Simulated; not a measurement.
Reactions of `[F][Zn][GaH2]`.

Isolated molecules relaxed with PBE0-D4/def2-TZVP; ΔE leaves out vibrations. CCSD(T)/CBS adds triple-zeta CCSD(T) − MP2 to the extrapolated MP2 energy (def2 sets, frozen cores). This one scheme is used for every species. DFT in def2-TZVPP. For Ga, Ge, Se outer-core shells are correlated without core-valence functions, which leaves a few kJ/mol of doubt a bond. Scalar relativity is left out up to krypton. One conformer a species, not always the lowest. Close contacts that the SMILES don't draw, and that count in the energies: Ga···O 2.24 Å in `O[SiH2][CH2][GaH2]`; Ga···S 2.62 Å in `S[CH2][GaH2]`.

| reaction | ωB97M-V (eV) | MP2/CBS(def2) (eV) | CCSD/CBS(def2) (eV) | CCSD(T)/CBS(def2) (eV) |
| --- | --- | --- | --- | --- |
| `[F][Zn][GaH2]` + H₂ → `[F][ZnH]` + `[GaH3]` | 0.34 | 0.46 | 0.40 | 0.43 |
| `[F][Zn][GaH2]` + `C[SiH2]O` → `O[SiH2][CH2][GaH2]` + `[F][ZnH]` | 0.25 | 0.22 | 0.31 | 0.27 |
| `[F][Zn][GaH2]` + HCl → `[F][Zn][Cl]` + `[GaH3]` | -0.56 | -0.63 | -0.63 | -0.60 |
| `[F][Zn][GaH2]` + H₂Se → `[GaH2][SeH]` + `[F][ZnH]` | -0.66 | -0.72 | -0.64 | -0.66 |
| `[F][Zn][GaH2]` + `C[SiH2]C(C)S` → `C[CH](S)[Zn][F]` + `C[SiH2][GaH2]` | 0.79 | 0.73 | 0.75 | 0.73 |
| `[F][Zn][GaH2]` + CH₃SH → `S[CH2][GaH2]` + `[F][ZnH]` | 0.55 | 0.46 | 0.58 | 0.52 |
| `[F][Zn][GaH2]` + `CC(C)[O][GeH2][F]` → `CC(C)[O][Zn][F]` + `[F][GeH2][GaH2]` | 0.58 | 0.53 | 0.53 | 0.52 |
| `[F][Zn][GaH2]` + `C[SiH3]` → `[SiH3][CH2][Zn][GaH2]` + H–F | 1.09 | 0.99 | 1.09 | 1.04 |
| `[F][Zn][GaH2]` + `N=CO` → `N=[C](O)[GaH2]` + `[F][ZnH]` | 0.67 | 0.66 | 0.72 | 0.69 |
| `[F][Zn][GaH2]` + `F[SiH2]N[SiH3]` → `F[SiH2][N]([SiH3])[GaH2]` + `[F][ZnH]` | -0.08 | -0.18 | -0.08 | -0.12 |

Largest T1 diagnostic: 0.018, for `[F][ZnH]`.

Wall times of runs on species here (2 to 15 atoms): PBE0-D4/def2-TZVPP single point (25 runs), 0.05 to 14 s each on 2 to 4 threads, plus one NVIDIA H100 GPU for 4 of the runs; PBE0-D4/def2-TZVP vibrational analysis (21 runs), 0.15 s to 3 min each on 2 to 4 threads, plus one NVIDIA H100 GPU for 4 of the runs. They ran on various AMD EPYC, Arm Neoverse and Intel Xeon processors (where recorded). Some hosts and some GPUs were shared, and the program was a development build.
